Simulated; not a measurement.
Consider the substitution at a C–C bond: `C=C(C)CS` + `C[SiH](O)S` → `CO[SiH](C)S` + `C=CCS`.

Gas-phase electronic energies from the program, PBE0-D4/def2-TZVP geometries. CCSD(T)/CBS is the MP2 limit (def2-TZVPP, def2-QZVPP) plus CCSD(T) − MP2 in def2-TZVPP, frozen cores. DFT in def2-TZVPP. Each species was taken in one conformer, which may not be the lowest.

`C=C(C)CS`:

Cartesian coordinates in Å:
```
C -0.033 0.042 -1.620
C 0.210 0.032 -0.313
C 0.918 1.143 0.390
C -0.224 -1.128 0.526
S -1.522 -0.711 1.733
H 0.271 0.874 -2.246
H -0.544 -0.782 -2.107
H 1.853 0.783 0.834
H 1.155 1.961 -0.291
H 0.308 1.532 1.210
H -0.563 -1.958 -0.095
H 0.601 -1.489 1.147
H -2.429 -0.300 0.832
```

`C[SiH](O)S`:

Z-matrix (Å, degrees):
```
C
Si 1 1.852
H 1 1.092 2 110.6
H 1 1.093 2 110.2 3 120.2
H 1 1.092 2 110.7 3 -120.3
O 2 1.646 1 105.8 3 -177.6
S 2 2.141 1 113.0 3 59.5
H 2 1.487 1 112.4 3 -55.4
H 6 0.959 2 116.8 1 -171.3
H 7 1.345 2 94.6 1 54.7
```

`CO[SiH](C)S`:

Z-matrix (Å, degrees):
```
C
O 1 1.408
H 1 1.095 2 111.1
H 1 1.097 2 111.5 3 121.5
H 1 1.091 2 108.3 3 -119.3
Si 2 1.640 1 123.7 3 -63.3
S 6 2.147 2 112.5 1 57.5
C 6 1.850 2 106.7 1 176.3
H 6 1.489 2 109.2 1 -60.4
H 7 1.342 6 94.4 2 -88.7
H 8 1.092 6 110.7 2 174.2
H 8 1.092 6 110.2 2 53.8
H 8 1.092 6 110.5 2 -65.7
```

`C=CCS`:

```xyz
10

C    -1.330   -0.101   -1.017
C    -0.070    0.018   -0.625
C     0.434   -0.389    0.714
S     1.054    1.008    1.707
H    -2.091   -0.513   -0.361
H    -1.648    0.212   -2.005
H     0.667    0.441   -1.304
H    -0.367   -0.824    1.314
H     1.230   -1.133    0.636
H     2.123    1.282    0.941
```

```
  level  ΔE (eV)
 PBE-D4     0.77
ωB97X-V     0.73
```

**Question.** What does CCSD(T)/CBS give? (An estimate is asked.)

**Answer.** The program gave: +0.79 eV. The listed levels differ from it by -0.02, -0.06 eV.

Largest T1 diagnostic among the species: 0.011.

In def2-TZVPP, CCSD(T) changes the Hartree–Fock value by +0.15 eV (the triples alone add +0.02 eV) and MP2 changes it by +0.23 eV.

CCSD(T)/CBS has its own doubt, a few kJ/mol and more with outer-core shells, so smaller differences from it don't rank the levels.

Wall times of runs on species here (10 to 13 atoms): PBE-D4/def2-TZVPP single point (4 runs), 1.9 to 9 s each on 2 to 4 threads, plus one NVIDIA H100 GPU for one of the runs; wB97X-V/def2-TZVPP single point (4 runs), 4.4 to 10 s each on 2 to 4 threads, plus one NVIDIA H100 GPU for one of the runs; PBE0-D4/def2-TZVP relaxation (4 runs), 21 to 67 s each on 2 to 4 threads, plus one NVIDIA H100 GPU for one of the runs; PBE0-D4/def2-TZVP vibrational analysis (2 runs), 87 s to 2.5 min each on 2 threads. They ran on AMD EPYC 7R13 or Arm Neoverse V2 (where recorded). Some hosts and some GPUs were shared, so the times are rough. The program was a development build.
